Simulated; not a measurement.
A set of 12 reactions (redistribution), with CCSD(T)/CBS values in kJ/mol:

```tsv
reaction	ΔE
`OP[SiH2][GaH2]` + `P[SiH2][SeH]` → `P[SiH2][GaH2]` + `OP[SiH2][SeH]`	37.3
`C[CH2][AlH][O][SiH3]` + `[SH][Al]([SH])[Br]` → `C[CH2][AlH][Br]` + `[SiH3][O][Al]([SH])[SH]`	-4.6
`C[CH2][In]([OH])[SH]` + `O[SiH](F)[AlH2]` → `[OH][In]([OH])[SH]` + `CC[SiH](F)[AlH2]`	67.2
`[OH][Al]([Br])[O][SiH3]` + `[SiH3][O][InH][O][SiH3]` → `[OH][Al]([O][SiH3])[O][SiH3]` + `[SiH3][O][InH][Br]`	-81.5
`C[NH][InH][OH]` + `[OH][Al]([F])[ZnH]` → `[OH][InH][ZnH]` + `C[NH][Al]([OH])[F]`	-109.0
`N[SiH2]O[SiH2]N` + `BC[SiH](N)Cl` → `N[SiH2]C[SiH](N)Cl` + `BO[SiH2]N`	-16.0
`[CH3][Al]([SiH3])[O][SiH3]` + `C[O][SnH]([Cl])[Cl]` → `[CH3][Al]([SiH3])[Cl]` + `C[O][SnH]([Cl])[O][SiH3]`	36.8
`CB(S)C(N)F` + `BCS` → `CB(S)S` + `BCC(N)F`	-110.8
`[SiH3][SiH]1B[SiH2]1` + `CO[SiH](C)O` → `CO[SiH](O)[SiH3]` + `C[SiH]1B[SiH2]1`	36.1
`[CH3][Mg][O][SiH3]` + `F[Si](F)(Cl)Br` → `[CH3][Mg][Br]` + `F[Si](F)(Cl)O[SiH3]`	-98.0
`B[Si](B)(C)[SiH3]` + `B/C=C(/N)F` → `B/C=C(/B)N` + `B[Si](C)(F)[SiH3]`	-171.0
`[SiH3][SiH2][SiH2][SiH3]` + `C=[N][Al]([NH2])[OH]` → `N[SiH2][SiH2][SiH3]` + `C=[N][Al]([OH])[SiH3]`	41.7
```

Gas-phase electronic energies from the program, PBE0-D4/def2-TZVP geometries. CCSD(T)/CBS is the MP2 limit (def2-TZVPP, def2-QZVPP) plus CCSD(T) − MP2 in def2-TZVPP, frozen cores. This one scheme is used for every species. Double bonds are as drawn, so ΔE can hold a change between cis and trans. Functionals use def2-TZVPP. B3LYP here is the variant with VWN-RPA as its local correlation; programs differ in this. def2 core potentials past Kr. For Br, Ga, In, Mg, Se, Sn outer-core shells are correlated without core-valence functions, which leaves a few kJ/mol of doubt a bond. Scalar relativity is left out up to krypton. One conformer a species, not always the lowest. Close contacts that the SMILES don't draw, and that count in the energies: Ga···O 2.19 Å in `OP[SiH2][GaH2]`; H···B 1.31 Å in `B[Si](B)(C)[SiH3]`.

**Question.** Give the mean, mean absolute and largest difference (level minus CCSD(T)/CBS, kJ/mol) for: r2SCAN-D4, PBE0-D4, B3LYP-D4, ωB97X-V, B2PLYP, r2SCAN, PBE0, B3LYP, HF/def2-TZVPP, MP2/def2-TZVPP, SCS-MP2/def2-TZVPP, CCSD(T)/def2-TZVPP, HF/def2-QZVPP, SCS-MP2/def2-QZVPP. (Best estimate.)

**Answer.** The calculation gave: 
```csv
level,mean,mean absolute,largest
r2SCAN-D4,2.3,6.3,46.4
PBE0-D4,2.4,7.2,51.0
B3LYP-D4,-2.8,5.1,8.1
ωB97X-V,-1.0,3.2,-7.6
B2PLYP,-2.6,4.5,-8.0
r2SCAN,2.2,6.5,45.8
PBE0,1.9,7.4,48.3
B3LYP,-4.0,7.5,-13.4
HF/def2-TZVPP,-18.0,23.5,-126.1
MP2/def2-TZVPP,1.2,3.7,16.3
SCS-MP2/def2-TZVPP,-2.2,3.7,-14.6
CCSD(T)/def2-TZVPP,-0.4,2.0,-6.9
HF/def2-QZVPP,-17.9,24.0,-128.7
SCS-MP2/def2-QZVPP,-2.2,3.7,-18.5
```

The largest T1 diagnostic in the set is 0.017, for `[OH][InH][ZnH]` (customary mark 0.02).

CCSD(T)/CBS is a level of theory with its own doubt, and the functionals carry their triple-zeta basis error, so these figures describe this set and don't rank the functionals.

Wall-clock times of runs on species here (5 to 15 atoms): PBE0-D4/def2-TZVPP single point (48 runs), 1.6 to 13 s each on 2 to 8 threads, plus one NVIDIA H100 GPU for 5 of the runs; B3LYP-D4/def2-TZVPP single point (48 runs), 2.4 to 16 s each on 2 to 8 threads, plus one NVIDIA H100 GPU for 5 of the runs; wB97X-V/def2-TZVPP single point (48 runs), 3.1 to 32 s each on 2 to 8 threads, plus one NVIDIA H100 GPU for 5 of the runs; MP2/def2-QZVPP single point (45 runs), 4.2 to 46 s each on 2 to 8 threads, plus one NVIDIA H100 GPU for 8 of the runs; PBE0-D4/def2-TZVP relaxation (48 runs), 13 s to 3.7 min each on 2 to 8 threads, plus one NVIDIA H100 GPU for 8 of the runs; PBE0-D4/def2-TZVP vibrational analysis (31 runs), 37 s to 8 min each on 2 to 8 threads, plus one NVIDIA H100 GPU for 2 of the runs. They ran on various AMD EPYC, Arm Neoverse and Intel Xeon processors (where recorded). Some hosts and some GPUs were shared, so the times are rough. The program was a development build.
